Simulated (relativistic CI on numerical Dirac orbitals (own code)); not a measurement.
Calculated at this level of theory: Dirac-Coulomb-Breit CI, orbitals from a KLI potential per configuration, QED by a radiative potential, unscaled Slater integrals (own radial code, finite nucleus).

The strongest absorption lines from the ground level of an ion, among the configurations computed and to levels below about 93.5 eV (vacuum wavelength in nm, gf): 13.398 (0.42), 13.580 (0.16), 14.205 (0.52), 14.226 (1.1), 14.294 (2.3), 20.385 (0.51), 21.214 (1.4), 21.889 (0.42).

Task: Which ion is it?
A. Og XIV
B. Og XVI
C. Lv XIV
D. Og XVIII

Result: B. Og XVI has 103 electrons and the ground level 6p6 6d3 4F_3/2; the strongest line goes to 6p5 6d4 4D°_1/2. The pattern of lines fixes the number of electrons, and along that sequence the line energies rise steadily with the charge (about as its square where n changes within one kind of shell, about linearly where n is kept but much faster in heavy ions where fine structure, which grows about as Z⁴, sets the gap, and irregularly where shells cross), which fixes Z. Configurations outside the model, such as inner-shell arrays, can give stronger lines. At this charge energies of transitions that change n are usually good to better than 1 %, and those within a shell (Δn = 0) to a few per cent. Terms inside the open d or f shell come out 10 to 20 % too wide with unscaled integrals. Levels and lines within the n = 5 or 6 shells can be off by up to 10 % or somewhat more, and those that change n by about 2 %, since core polarisation is missing.

LS names give the leading component of a level, which can be under half, so a name can repeat, a term be missing and a line seem to break the LS rules.

Timing: the calculation behind this needed 5.1 s of wall time on one thread of Arm Neoverse V2. The host was shared, so the time is rough.
